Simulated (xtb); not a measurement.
I (SMILES [I]), doublet.

xtb was given this input:
```
$ xtb mol.xyz --gfn 2 --uhf 1 --etemp 5000 --json

# file mol.xyz
1

I      0.00000000     0.00000000     0.00000000
```

### Question
What is the computed total energy (a free energy at this electronic temperature) (GFN2-xTB (xtb))?

### Answer
-3.808052 Ha
